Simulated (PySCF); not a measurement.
# How the method moves the HOMO and LUMO of `CN(C)/C=C/C=O`

Species: C₅H₉NO.
Cartesian coordinates in Å at the PBE0-D3(BJ)/def2-SVP level; atoms count from 1:
```
atom  x, y, z in Å
C1    -1.053    1.168   -0.108
N2    -0.487   -0.156   -0.110
C3    -1.388   -1.280   -0.082
C4     0.837   -0.322    0.061
C5     1.791    0.641    0.216
C6     3.177    0.226    0.354
O7     3.578   -0.922    0.338
H8    -1.019    1.630    0.895
H9    -0.501    1.822   -0.802
H10   -2.100    1.123   -0.436
H11   -2.100   -1.234   -0.923
H12   -0.816   -2.213   -0.169
H13   -1.969   -1.321    0.857
H14    1.190   -1.360    0.067
H15    1.559    1.707    0.252
H16    3.902    1.070    0.488
```

Basis pcSseg-1 throughout (PySCF), one geometry. One conformer (not necessarily the lowest) at the PBE0-D3(BJ)/def2-SVP geometry, without solvent, vibrations or thermal averaging.

**Question.** How do the orbital energies, the gap and the dipole change with the method?

**Answer.** 
```csv
method,kind,HOMO (eV),LUMO (eV),gap (eV),μ (D),SCF cycles
PBE,GGA,-4.96,-1.65,3.31,5.81,18
KT3,GGA,-5.11,-1.60,3.50,5.68,18
KT2,GGA,-5.11,-1.63,3.48,5.75,17
LDA,LDA,-5.11,-1.88,3.23,5.97,18
B97-2,global hybrid,-5.88,-0.79,5.09,5.76,15
B3LYP,global hybrid,-5.91,-0.95,4.96,5.74,15
PBE0,global hybrid,-6.10,-0.74,5.36,5.75,15
BHandHLYP,global hybrid,-7.02,0.33,7.36,5.67,14
wB97X-D,range-separated hybrid,-7.85,1.01,8.85,5.69,15
HF,Hartree–Fock,-8.45,3.09,11.53,5.62,12
```

The HOMO spans 3.49 eV, from PBE down to HF, and the gap runs from 3.23 eV (LDA) to 11.53 eV (HF). Over the methods PBE (0 %), KT3 (0 %), KT2 (0 %), LDA (0 %), B97-2 (21 %), B3LYP (20 %), PBE0 (25 %), BHandHLYP (50 %), HF (100 %), a straight line through the gap against the share of exact exchange rises by 0.81 eV for each 10 % (correlation coefficient 0.999). The dipole ranges from 5.62 D (HF) to 5.97 D (LDA). This basis has no diffuse functions.

The vertical ΔSCF ionisation energy at PBE0/def2-SVPD is 7.98 eV; −ε(HOMO) comes closest to it with wB97X-D (7.85 eV).

Cost: 10 timed runs behind this (inputs of 16 atoms) needed 11 s to 1.8 min of wall time each (median 20 s), on one thread (processor not recorded). Of these: HF/pcSseg-1 NMR shielding, 11 s; B3LYP/pcSseg-1 NMR shielding, 16 s; PBE0/pcSseg-1 NMR shielding, 17 s; LDA/pcSseg-1 NMR shielding, 24 s; PBE/pcSseg-1 NMR shielding, 29 s; TDDFT PBE0/def2-SVPD, 1.8 min. The times give a sense of scale, and aren't a controlled comparison.
